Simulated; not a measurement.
## Reading a saddle point

A first-order saddle point of SnNH₇, closed shell, PBE0-D4/def2-TZVP, with one imaginary mode of 1461i cm⁻¹:

```json
{"atom": "Sn1", "x (Å)": "-0.8866", "y (Å)": "-0.4606", "z (Å)": "-0.1372"}
{"atom": "H2", "x (Å)": "0.9417", "y (Å)": "-1.1962", "z (Å)": "0.8772"}
{"atom": "H3", "x (Å)": "-0.6920", "y (Å)": "-1.7926", "z (Å)": "-1.1755"}
{"atom": "H4", "x (Å)": "-1.6564", "y (Å)": "-0.6926", "z (Å)": "1.3608"}
{"atom": "H5", "x (Å)": "-1.8528", "y (Å)": "0.6918", "z (Å)": "-1.0042"}
{"atom": "H6", "x (Å)": "1.2216", "y (Å)": "-0.1814", "z (Å)": "0.5420"}
{"atom": "N7", "x (Å)": "0.8568", "y (Å)": "0.8501", "z (Å)": "-0.0436"}
{"atom": "H8", "x (Å)": "0.7625", "y (Å)": "1.6996", "z (Å)": "0.5060"}
{"atom": "H9", "x (Å)": "1.3053", "y (Å)": "1.0819", "z (Å)": "-0.9255"}
```

Program: an electronic-structure code. Basis: def2-TZVPP and def2-QZVPP. Cores are frozen in the correlated methods. Filled d shells of the heavier atoms are correlated. Core potentials replace the inner electrons of the atoms past krypton. The def2 sets are not built for correlating such inner shells, so the correlated values are less sure here. Extrapolation: Hartree–Fock as exp(−7.88 √X), correlation as X^−2.97.

Question: Which contacts change along the imaginary mode, and what lies on either side? (A judgement: the text doesn't fix the answer.)

Answer: Computed: The step is SnH₄ + NH₃ → SnNH₅ ([NH2][SnH3]) + H₂, with the molecules in contact on both sides. Shortening one way: Sn1–N7, H2–H6; lengthening the same way: Sn1–H2, H6–N7.
| pair | one side (Å) | saddle (Å) | other side (Å) |
| --- | --- | --- | --- |
| Sn1–N7 | 3.12 | 2.18 | 2.03 |
| H2–H6 | 3.29 | 1.10 | 0.75 |
| Sn1–H2 | 1.70 | 2.22 | 4.45 |
| H6–N7 | 1.01 | 1.24 | 2.62 |

Question: Which side is lower, and how far does the saddle lie above each? (Judge from chemistry; the value comes from the calculation.)

Answer: The calculation gives: The side with Sn1–H2, H6–N7 short is lower by 0.388 eV; the saddle lies 2.001 eV above it and 1.613 eV above the other (CCSD(T) at an estimated basis limit (MP2 extrapolated from triple and quadruple zeta, plus CCSD(T) − MP2 in triple zeta); electronic energies).

No T1 diagnostic of these runs exceeds 0.014.

Labels in which every atom is bracketed show which atoms are joined, not bond orders.

For scale, one of the runs: CCSD(T)/def2-TZVPP, 179 basis functions, launched by `dft run in.yaml --threads 2 --pin off --events-out ev --progress --plain --max-ram 4352MiB`. Hardware: 2 CPU threads, shared host. Wall time 24 s; peak host memory 1.9 GiB.
